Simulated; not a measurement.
All-electron atom: Fl in [Rn] 5f14 6d10 7s2 7p2 (a chosen configuration; the ground configuration is not known). Calculated with a radial shooting solver on a logarithmic mesh with Libxc functionals: scalar-relativistic Kohn-Sham, r2SCAN, spin-unpolarised, spherical densities, finite nucleus; meta-GGA in the generalised Kohn-Sham scheme; Fermi nuclear charge, rms radius 6.1 fm (estimated from 0.836 A^(1/3) + 0.57 fm); hard spherical wall at 3.5 bohr.

Local quantities along the radius. ELF = 1/(1 + alpha^2) is the electron localisation function; alpha = (tau - tau_W)/tau_unif compares the Pauli kinetic energy density with that of the uniform gas; 4 pi r^2 rho is in e/bohr; s = |grad rho|/(2 (3 pi^2)^(1/3) rho^(4/3)) is the reduced gradient; r v_xc is r times the local exchange-correlation potential (hartree bohr, multiplicative part alone). tau is taken from the large components.

r (bohr)	ELF	alpha	4 pi r^2 rho	s	r v_xc
0.0008945	1.000	0.01596	68.85	1.008	-0.2367
0.001193	1.000	0.02094	89.25	0.9052	-0.2741
0.001579	0.999	0.02844	112.0	0.8321	-0.3166
0.002105	0.998	0.04116	136.7	0.7825	-0.3665
0.002808	0.996	0.06385	159.9	0.7580	-0.4220
0.003716	0.989	0.1062	176.6	0.7578	-0.4812
0.004956	0.962	0.1977	183.0	0.7786	-0.5491
0.00661	0.860	0.4028	176.1	0.8053	-0.6108
0.008745	0.602	0.8139	160.9	0.7862	-0.5637
0.01166	0.358	1.339	150.8	0.6282	-0.5589
0.01556	0.380	1.277	164.5	0.3812	-0.6838
0.02058	0.607	0.8038	203.1	0.2864	-0.8700
0.02745	0.754	0.5706	238.3	0.3525	-1.019
0.03662	0.664	0.7111	228.5	0.4642	-1.073
0.04845	0.388	1.257	193.9	0.4296	-1.011
0.06462	0.437	1.135	204.0	0.2078	-1.182
0.08619	0.685	0.6787	240.3	0.2576	-1.509
0.114	0.558	0.8895	204.9	0.4109	-1.454
0.1521	0.349	1.367	164.2	0.2441	-1.311
0.2012	0.650	0.7339	188.2	0.2026	-1.828
0.2684	0.613	0.7946	143.4	0.4537	-1.732
0.358	0.291	1.561	79.89	0.3618	-1.335
0.4737	0.613	0.7939	80.63	0.2208	-1.826
0.6318	0.570	0.8694	61.49	0.4210	-1.741
0.8426	0.437	1.134	35.05	0.4605	-1.559
1.115	0.532	0.9378	22.28	0.4675	-1.512
1.487	0.513	0.9745	13.28	0.5424	-1.405
1.983	0.550	0.9053	7.590	0.6277	-1.330
2.624	0.586	0.8398	3.090	1.357	-1.237

On this mesh the ELF has minima near r = 0.013, 0.056, 0.15, 0.36, 0.84, 1.7 bohr, which separate the shells, and maxima near 0.027 (0.75), 0.086 (0.68), 0.23 (0.70), 0.55 (0.65), 1.3 (0.54), 2.3 (0.60).

Cost: the run behind this took 0.19 s on one thread of AMD EPYC 7R43. The host was shared with other jobs, which can slow a run.
